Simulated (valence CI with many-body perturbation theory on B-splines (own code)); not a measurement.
Results of a calculation; reference values are marked as such.
**Energy levels of Pa7+**

Method: configuration interaction combined with many-body perturbation theory (CI+MBPT): six valence electrons over a frozen Dirac-Fock core [Xe] 4f14 5d10, radial functions for each j: 9 s, 9 p, 8 d, 6 f, 3 g, 1 h, with the one-electron correlation potential Σ1 (screened to all orders), the two-electron term Σ2, the three-electron term Σ3, Breit, model QED; selected single and double excitations, second order for the rest, scaled by the run's own slope (own B-spline code, finite nucleus).

No measured levels were compared; by estimate levels hold to about 250 cm⁻¹ or 0.2 % of their energy and the worst to 1 %, as in measured heavy ions of charge 2 to 7; those with d or f electrons hold less well. Among the levels kept, up to 700 cm⁻¹ of a level comes from second order outside the variational space, and about a tenth of that is noise between levels of different J, which matters for small intervals.

Levels 1 to 31 of 31, with energies above the lowest level, (6s^2 6p1/2^2 6p3/2^2) J=2. "Leading %" is the weight of the configuration and term that name the level; weights of strongly mixed levels are sums over their largest components and can fall short. In the jj column 3d3/2^4 stands for four electrons in 3d with j = 3/2.

```tsv
No.	Configuration	Term	J	E (cm⁻¹)	Leading %	Leading jj	Second component	g
1	6s2 6p4	3P	2	0.0	70	6s^2 6p1/2^2 6p3/2^2 (96 %)	27 % 6s2 6p4 1D	1.360
2	6s2 6p4	1S	0	16312	55	6s^2 6p1/2^2 6p3/2^2 (95 %)	41 % 6s2 6p4 3P	
3	6s2 6p4	3P	1	81731	94	6s^2 6p1/2 6p3/2^3 (94 %)		1.491
4	6s2 6p4	1D	2	87170	56	6s^2 6p1/2 6p3/2^3 (80 %)	23 % 6s2 6p4 3P	1.117
5	5f 6s2 6p3	3G	3	98758	33	5f5/2 6s^2 6p1/2^2 6p3/2 (94 %)	16 % 5f 6s2 6p3 3F	0.982
6	5f 6s2 6p3	3G	4	103830	28	5f5/2 6s^2 6p1/2^2 6p3/2 (65 %)	28 % 5f 6s2 6p3 5F	1.152
7	5f 6s2 6p3	5F	2	107370	31	5f5/2 6s^2 6p1/2^2 6p3/2 (78 %)	19 % 5f 6s2 6p3 3D	0.971
8	5f 6s2 6p3	3D	1	107860	44	5f5/2 6s^2 6p1/2^2 6p3/2 (92 %)	38 % 5f 6s2 6p3 5F	0.408
9	5f 6s2 6p3	3G	5	111370	42	5f7/2 6s^2 6p1/2^2 6p3/2 (94 %)	35 % 5f 6s2 6p3 5F	1.232
10	5f 6s2 6p3	3D	3	111420	34	5f7/2 6s^2 6p1/2^2 6p3/2 (93 %)	30 % 5f 6s2 6p3 3F	1.183
11	5f 6s2 6p3	3F	4	118110	37	5f7/2 6s^2 6p1/2^2 6p3/2 (66 %)	25 % 5f 6s2 6p3 1G	1.085
12	5f 6s2 6p3	3F	2	124680	36	5f7/2 6s^2 6p1/2^2 6p3/2 (91 %)	22 % 5f 6s2 6p3 1D	0.979
13	5f 6s2 6p3	3G	3	174120	46	5f5/2 6s^2 6p1/2 6p3/2^2 (91 %)	30 % 5f 6s2 6p3 5F	0.977
14	5f 6s2 6p3	3F	2	174410	53	5f5/2 6s^2 6p1/2 6p3/2^2 (92 %)	32 % 5f 6s2 6p3 5F	0.818
15	6s2 6p4	3P	0	176000	38	6s^2 6p3/2^4 (69 %)	32 % 6s2 6p4 1S	
16	5f 6s2 6p3	5F	1	177640	43	5f5/2 6s^2 6p1/2 6p3/2^2 (90 %)	32 % 5f 6s2 6p3 1P	0.501
17	5f 6s2 6p3	3G	4	178320	38	5f5/2 6s^2 6p1/2 6p3/2^2 (66 %)	34 % 5f 6s2 6p3 5F	1.108
18	5f 6s2 6p3	3F	4	181730	70	5f7/2 6s^2 6p1/2 6p3/2^2 (78 %)	13 % 5f 6s2 6p3 5F	1.207
19	5f 6s2 6p3	5F	5	182980	46	5f7/2 6s^2 6p1/2 6p3/2^2 (93 %)	32 % 5f 6s2 6p3 3H	1.213
20	5f 6s2 6p3	3D	3	185090	46	5f5/2 6s^2 6p1/2 6p3/2^2 (54 %)	17 % 5f 6s2 6p3 5F	1.193
21	5f 6s2 6p3	3H	5	186420	37	5f5/2 6s^2 6p1/2 6p3/2^2 (88 %)	36 % 5f 6s2 6p3 1H	1.060
22	5f 6s2 6p3	3F	2	188750	24	5f5/2 6s^2 6p1/2 6p3/2^2 (73 %)	20 % 5f 6s2 6p3 3P	1.051
23	5f 6s2 6p3	3F	4	189700	37	5f5/2 6s^2 6p1/2 6p3/2^2 (80 %)	27 % 5f 6s2 6p3 3G	1.101
24	5f 6s2 6p3	3G	5	190670	65	5f7/2 6s^2 6p1/2 6p3/2^2 (86 %)	25 % 5f 6s2 6p3 1H	1.143
25	5f 6s2 6p3	3D	1	192800	68	5f5/2 6s^2 6p1/2 6p3/2^2 (62 %)	22 % 5f 6s2 6p3 1P	0.659
26	5f 6s2 6p3	3D	2	192970	42	5f7/2 6s^2 6p1/2 6p3/2^2 (74 %)	27 % 5f 6s2 6p3 3F	1.026
27	5f 6s2 6p3	3H	6	193370	93	5f7/2 6s^2 6p1/2 6p3/2^2 (93 %)		1.165
28	5f 6s2 6p3	3F	3	196460	70	5f7/2 6s^2 6p1/2 6p3/2^2 (55 %)	9 % 5f 6s2 6p3 3G	1.059
29	5f 6s2 6p3	3P	1	197560	72	5f7/2 6s^2 6p1/2 6p3/2^2 (57 %)	18 % 5f 6s2 6p3 1P	1.383
30	5f 6s2 6p3	3F	3	198020	33	5f5/2 6s^2 6p1/2 6p3/2^2 (49 %)	21 % 5f 6s2 6p3 1F	1.030
31	5f 6s2 6p3	1D	2	199020	42	5f7/2 6s^2 6p1/2 6p3/2^2 (84 %)	28 % 5f 6s2 6p3 3P	1.140
```

Where two levels of one J and parity lie close, their mixing, g and order are uncertain.

The ionisation energy to 6s2 6p3 2P°_3/2 of the next ion comes out as 99.812 eV (NIST: 98.9 ± 2.1 eV (theoretical)). All 31 levels together are meant to be complete up to 201030 cm⁻¹.

Timing: the calculation behind this took 30 min (wall time) on one thread of Intel Xeon at 2.3 GHz. The host was shared with other jobs, which can slow a run.
